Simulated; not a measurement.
Results of a calculation; reference values are marked as such.
All-electron atom: At+ in [Hg] 6p3.75 5f0.25 (fractional occupations, a model configuration). Level of theory: scalar-relativistic Kohn-Sham, LDA (Slater exchange, Perdew-Wang correlation), spin-polarised, spherical densities, finite nucleus; open shells are filled with parallel spins first (spin-orbit coupling, left out, can overturn this in heavy ions); Fermi nuclear charge, rms radius 5.5391 fm (a radial shooting solver on a logarithmic mesh with Libxc functionals).

Local quantities along the radius. ELF = 1/(1 + alpha^2) is the electron localisation function; alpha = (tau - tau_W)/tau_unif compares the Pauli kinetic energy density with that of the uniform gas (summed over spins); 4 pi r^2 rho is in e/bohr; -r V(r) is the screened charge that the Kohn-Sham potential of spin up presents (atomic units); s = |grad rho|/(2 (3 pi^2)^(1/3) rho^(4/3)) is the reduced gradient. tau is taken from the large components.

r (bohr)    ELF    alpha  4 pi r^2 rho  -r V(r)       s
0.002004  0.999  0.03060         36.90    83.85  0.6942
0.00239   0.999  0.03463         45.51    83.63  0.6632
0.00285   0.998  0.04006         55.42    83.36  0.6410
0.003398  0.998  0.04753         66.46    83.05  0.6270
0.004052  0.997  0.05808         78.27    82.68  0.6212
0.004793  0.995  0.07255         89.71    82.27  0.6231
0.005715  0.991  0.09509         101.0    81.76  0.6329
0.006815  0.983   0.1300         110.6    81.17  0.6506
0.008127  0.967   0.1861         117.2    80.48  0.6752
0.009691  0.928   0.2789         119.9    79.69  0.7039
0.01156   0.842   0.4334         118.5    78.77  0.7291
0.01378   0.683   0.6805         114.0    77.72  0.7347
0.01643   0.490    1.020         108.6    76.51  0.6944
0.01944   0.363    1.324         106.1    75.19  0.5936
0.02318   0.339    1.396         109.5    73.63  0.4443
0.02764   0.426    1.162         121.0    71.87  0.3226
0.03296   0.580   0.8503         138.5    69.88  0.2805
0.0393    0.705   0.6469         155.4    67.66  0.3093
0.04686   0.742   0.5900         163.0    65.19  0.3766
0.05588   0.674   0.6952         156.6    62.46  0.4490
0.06663   0.501   0.9971         140.8    59.48  0.4742
0.07882   0.363    1.326         129.1    56.40  0.3936
0.09399   0.390    1.251         131.5    52.94  0.2507
0.1121    0.566   0.8749         146.1    49.26  0.2097
0.1336    0.700   0.6551         153.9    45.39  0.2866
0.1594    0.672   0.6979         138.9    41.39  0.4109
0.19      0.452    1.102         108.9    37.30  0.4801
0.2266    0.292    1.556         89.97    33.16  0.3310
0.2702    0.438    1.132         94.80    29.02  0.1588
0.3196    0.659   0.7193         105.2    25.16  0.2021
0.3811    0.715   0.6316         98.42    21.35  0.3447
0.4545    0.598   0.8196         72.67    17.93  0.5016
0.542     0.376    1.288         46.97    14.93  0.5629
0.6462    0.334    1.411         34.00    12.30  0.4255
0.7706    0.535   0.9315         29.67    10.00  0.3492
0.9189    0.663   0.7132         25.21    8.026  0.4385
1.096     0.602   0.8137         18.40    6.380  0.5819
1.296     0.456    1.091         12.17    5.126  0.6899
1.546     0.374    1.293         7.802    4.121  0.7143
1.843     0.452    1.101         5.329    3.383  0.7074
2.198     0.610   0.8003         3.685    2.844  0.7993
2.621     0.682   0.6821         2.317    2.446   1.045
3.125     0.615   0.7913         1.222    2.139   1.499
3.726     0.376    1.289        0.5150    1.888   2.302
4.443     0.073    3.558        0.1698    1.673   3.684
5.256     0.003    17.39       0.05181    1.508   5.044
6.268     0.001    39.62       0.02282    1.420   2.885
7.474     0.001    25.90       0.02225    1.418  0.7653
8.912     0.003    19.13       0.02575    1.439  0.8984
10.63     0.003    16.96       0.02559    1.448   1.565
12.67     0.003    18.03       0.01956    1.427   2.652
15.11     0.002    24.15       0.01058    1.371   4.585
18.02     0.001    42.88      0.003751    1.285   8.511
21.32     0.000    100.6     0.0008825    1.192   17.03
25.42     0.000    352.1     0.0001130    1.107   40.60

On this mesh the ELF has minima near r = 0.023, 0.079, 0.23, 0.65, 1.5 bohr, which separate the shells, and maxima near 0.047 (0.74), 0.13 (0.70), 0.38 (0.71), 0.92 (0.66), 2.6 (0.68).

Run time: the run behind this needed 0.31 s on one thread of Intel Xeon Platinum 8375C. The host was shared, so the time is rough.
